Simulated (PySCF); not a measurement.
**17O chemical shifts**

Computed data (PySCF 2.14.0 with density-fitted response routines): coordinates at the GFN2-xTB level, PBE0/pcSseg-1 with gauge-including orbitals. Fast rotation and ring inversion assumed for equivalent nuclei, no relativistic terms, isolated molecule, one conformer.

Shieldings were converted by a linear fit to measured shifts: 17O: δ = 266.70 − 0.911σ (rms 10.7 ppm, 155 shifts, 12.2 ppm with the 3 outliers that the fit left out vs liquid water, solution or neat liquid). A few per cent of atoms miss by over 2 rms, more outside the fitted compound classes.

(1) Give the 17O shifts of `CCC(F)(F)C(=O)Cl`, `CO[SiH2]CN(C)[SiH3]`, `C[SiH2][Si@@H](O)SC`, `C=CC1=C[P@H](=O)C=C1`, `O=C[C@@H]1C[SiH2][C@@H](C(=O)O)C1`.

(2) Match the shifts 736.6, 650.0, 569.9, 515.1, 280.7, -17.4 ppm to `C[C@@H](F)[C@H](F)C(=O)Cl`, `O=C([SiH3])C(F)(F)F`, `CO[C@@H](C)[SiH](Cl)Cl`, `c1occ(C2CC2)p1`, `C=CC(=O)C#N`, `N#C/C=C\C=O`.

## Answers

(1) 
```tsv
compound	environment	δ (ppm)
CCC(F)(F)C(=O)Cl	carbonyl oxygen	521.2
CO[SiH2]CN(C)[SiH3]	oxygen bonded to C, Si	-35.9
C[SiH2][Si@@H](O)SC	oxygen bonded to Si, H	-22.3
C=CC1=C[P@H](=O)C=C1	P=O oxygen	18.4
[O:1]=[CH:2][C@@H:3]1[CH2:4][SiH2:5][C@@H:6]([C:7](=[O:8])[OH:9])[CH2:10]1	O1: aldehyde oxygen	577.0
[O:1]=[CH:2][C@@H:3]1[CH2:4][SiH2:5][C@@H:6]([C:7](=[O:8])[OH:9])[CH2:10]1	O8: carbonyl oxygen	342.1
[O:1]=[CH:2][C@@H:3]1[CH2:4][SiH2:5][C@@H:6]([C:7](=[O:8])[OH:9])[CH2:10]1	O9: acid hydroxyl oxygen	152.0
```

(2) 736.6: O=C([SiH3])C(F)(F)F (carbonyl oxygen); 650.0: N#C/C=C\C=O (aldehyde oxygen); 569.9: C=CC(=O)C#N (carbonyl oxygen of an acyl cyanide); 515.1: C[C@@H](F)[C@H](F)C(=O)Cl (carbonyl oxygen); 280.7: c1occ(C2CC2)p1 (aromatic ring oxygen); -17.4: CO[C@@H](C)[SiH](Cl)Cl (ether oxygen).

In solution the two oxygens of a carboxylic acid give one averaged line by proton exchange, and hydrogen bonding shields acid and N–H amide carbonyl oxygens by tens of ppm; neither is in these numbers.

Run times: 11 timed runs behind this (PBE0/pcSseg-1 NMR shielding; inputs of 9 to 20 atoms) needed 13 to 97 s of wall time each (median 19 s), on one thread of various AMD EPYC, Arm Neoverse and Intel Xeon processors (where recorded). Some hosts were shared, so the times are rough.
